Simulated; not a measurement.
The same path of C2H7In + FH (12 atoms, charge 0, multiplicity 1) was run twice with different band settings. Lost on the way: In1–H2, H5–F6. Made: In1–F6, H2–H5.

The calculation used UKS PBE0-D4/def2-mTZVP.

Relaxed end points:

```xyz
12
Properties=species:S:1:pos:R:3
In 0.027 0.265 0.297
H 1.258 0.737 1.511
C 0.080 1.364 -1.554
C -1.418 -1.197 0.938
H 2.349 -0.417 0.958
F 2.447 -1.097 0.308
H -0.660 0.996 -2.266
H 1.070 1.286 -2.007
H -0.116 2.424 -1.371
H -2.165 -0.727 1.583
H -0.934 -1.988 1.512
H -1.937 -1.644 0.090
```

```xyz
12
Properties=species:S:1:pos:R:3
In -0.024 -0.337 -0.356
H 1.683 0.877 1.889
C 0.187 1.369 -1.630
C -1.385 -1.313 0.974
H 2.060 0.328 1.550
F 1.646 -1.430 -0.473
H -0.437 1.269 -2.519
H 1.229 1.446 -1.939
H -0.103 2.285 -1.113
H -2.049 -0.605 1.469
H -0.811 -1.857 1.724
H -1.996 -2.031 0.424
```

Common settings: movable images 7; spring 5.0 eV/Å²; start path through a guess of the saddle point; force threshold 0.05 eV/Å; iteration limit 60; end points relaxed.

| run | climbing image | optimiser |
| --- | --- | --- |
| 1 | yes | quadratic models (default) |
| 2 | from the first iteration | lbfgs |

(1) What does each run give, and how far can it be trusted?

## Answers

(1) Run 1: converged after 52 iterations, highest image 0.311 eV above the first end. A vibrational analysis at the climbing image gives one clearly imaginary mode, 970i cm⁻¹: a first-order saddle point.
Run 2: converged after 54 iterations, highest image 0.316 eV above the first end. The order of the point at the top wasn't checked.
The orbitals were unrestricted but ended closed-shell.

Wall times: PBE0-D4/def2-mTZVP relaxation (2 runs, 12 atoms), 50 to 64 s each; PBE0-D4/def2-mTZVP vibrational analysis, 4 min; PBE0-D4/def2-mTZVP path search (2 runs, 12 atoms), 30 min each. They ran on 4 threads of Arm Neoverse N1. Launch command: `dft run input.yaml --threads 4 --pin off --max-ram 5120MiB --backend cpu --events-out ev --progress --plain --runs-dir out`. This isn't a like-for-like benchmark. The hosts were shared, so the times are rough. The program was a development build.
